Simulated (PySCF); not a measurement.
ClCrO$_{2}$ (SMILES [O]=[Cr+](=[O])[Cl]), charge +1, singlet, at a GFN2-xTB geometry (such geometries of metal compounds can be far from the true shape) (the multiplicity is a formal guess).

The PySCF input:
```python
from pyscf import gto, scf
import numpy

mol = gto.Mole()
mol.atom = '''
    Cr    0.30551309   -0.01734383    0.39439997
    O     1.49897309   -0.68849015   -0.32476441
    O    -0.54284806   -0.99267836    1.24350979
    Cl   -0.88125379    0.81562353   -0.98915073
'''
mol.basis = 'def2-tzvpd'
mol.charge = 1
mol.verbose = 4
mol.build()
print('smallest overlap eigenvalue', numpy.linalg.eigvalsh(mol.intor('int1e_ovlp'))[0])

mf = scf.RHF(mol)
mf = mf.density_fit(auxbasis='def2-universal-jkfit')
mf.kernel()
mf.analyze()
```

Q: What does this run give for the HOMO energy, HOMO-LUMO gap, nuclear repulsion energy, total energy, number of basis functions?

A: 
The HOMO energy comes out as -19.60 eV. The HOMO-LUMO gap is 11.08 eV and the nuclear repulsion energy is 301.9355 Eh. The total energy comes out as -1651.9800 Eh and the number of basis functions is 174.
